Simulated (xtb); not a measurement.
The aim was a calculation of tin monoxide (OSn), singlet, at a GFN2-xTB geometry (such geometries of metal compounds can be far from the true shape) with GFN2-xTB with ALPB(water) run with xtb.

Here is a job for xtb.
```
$ xtb mol.xyz --gfn 2 --chrg 0 --uhf 0 --json

# file mol.xyz
1

Sn   -0.00000000   -0.00000000   -0.24879316
O     0.00000000    0.00000000    1.55495727
```

The log (banner, timings and long lists left out):

```
   ID    Z sym.   atoms
    1   50 Sn     1

           -------------------------------------------------
          |                Calculation Setup                |
           -------------------------------------------------

           -------------------------------------------------
          |                 G F N 2 - x T B                 |
           -------------------------------------------------

          ...................................................
          :                      SETUP                      :
          :.................................................:
          :  # basis functions                  10          :
          :  # atomic orbitals                   9          :
          :  # shells                            3          :
          :  # electrons                         4          :
          :  max. iterations                   250          :
          :  Hamiltonian                  GFN2-xTB          :
          :  restarted?                      false          :
          :  GBSA solvation                  false          :
          :  PC potential                    false          :
          :  electronic temp.          300.0000000     K    :
          :  accuracy                    1.0000000          :
          :  -> integral cutoff          0.2500000E+02      :
          :  -> integral neglect         0.1000000E-07      :
          :  -> SCF convergence          0.1000000E-05 Eh   :
          :  -> wf. convergence          0.1000000E-03 e    :
          :  Broyden damping             0.4000000          :
          :  net charge                          0          :
          :  unpaired electrons                  0          :
          ...................................................

 iter      E             dE          RMSdq      gap      omega  full diag
   1     -2.0128966 -0.201290E+01  0.234E-09    0.00       0.0  T
   2     -2.0128966 -0.888178E-15  0.218E-09    0.00       0.0  T
   3     -2.0128966  0.843769E-14  0.229E-09    0.00       0.0  T

   *** convergence criteria satisfied after 3 iterations ***

         :::::::::::::::::::::::::::::::::::::::::::::::::::::
         ::                     SUMMARY                     ::
         :::::::::::::::::::::::::::::::::::::::::::::::::::::
         :: total energy              -2.012896616134 Eh    ::
         :: gradient norm              0.000000000000 Eh/a0 ::
         :: HOMO-LUMO gap              0.000000000000 eV    ::
[...]

         #    Occupation            Energy/Eh            Energy/eV
      -------------------------------------------------------------
         1        2.0000           -0.7338997             -19.9704
         2        0.6667           -0.2707344              -7.3671 (HOMO)
         3        0.6667           -0.2707344              -7.3671 (LUMO)
         4        0.6667           -0.2707344              -7.3671
         5                         -0.0763485              -2.0775
         6                         -0.0763485              -2.0775
         7                         -0.0763485              -2.0775
         8                         -0.0763485              -2.0775
         9                         -0.0763485              -2.0775
      -------------------------------------------------------------
                  HL-Gap            0.0000000 Eh            0.0000 eV
             Fermi-level           -0.2713930 Eh           -7.3850 eV

     #   Z          covCN         q      C6AA      α(0)
     1  50 Sn       0.000    -0.000   636.396    57.286

 Mol. C6AA /au·bohr⁶  :        636.396064
 Mol. C8AA /au·bohr⁸  :      79874.770131
 Mol. α(0) /au        :         57.286226

Wiberg/Mayer (AO) data.
largest (>0.10) Wiberg bond orders for each atom

 ---------------------------------------------------------------------------
     #   Z sym  total        # sym  WBO       # sym  WBO       # sym  WBO
 ---------------------------------------------------------------------------
     1  50 Sn   0.000
 ---------------------------------------------------------------------------

molecular dipole:
                 x           y           z       tot (Debye)
 q only:        0.000       0.000       0.000
   full:       -0.000      -0.000       0.000       0.000
molecular quadrupole (traceless):
                xx          xy          yy          xz          yz          zz
 q only:        0.000       0.000       0.000       0.000       0.000      -0.000
  q+dip:        0.000       0.000       0.000       0.000       0.000      -0.000
   full:        0.000      -0.000       0.000      -0.000       0.000      -0.000

           -------------------------------------------------
          | TOTAL ENERGY               -2.012896616134 Eh   |
          | GRADIENT NORM               0.000000000000 Eh/α |
          | HOMO-LUMO GAP               0.000000000000 eV   |
           -------------------------------------------------

normal termination of xtb
```

Q: What went wrong, and how is it mended?

A: The first line of the XYZ file counts one atom too few, so xtb reads only the Sn atom. The command also lacks `--alpb water`, so no solvent is applied; nearly all of the energy difference comes from the missing O atom. The run ends without an error, but with the wrong result: -2.01290 Eh against -6.19198 Eh for the correct input (4.18 Eh). Signs: gap 0.00 eV in place of 4.11 eV; gradient norm 0.000 Eh/bohr in place of 0.014 Eh/bohr. Mend: give the true count and add `--alpb water`.
```diff
-$ xtb mol.xyz --gfn 2 --chrg 0 --uhf 0 --json
+$ xtb mol.xyz --gfn 2 --chrg 0 --uhf 0 --alpb water --json
 # file mol.xyz
-1
+2
```
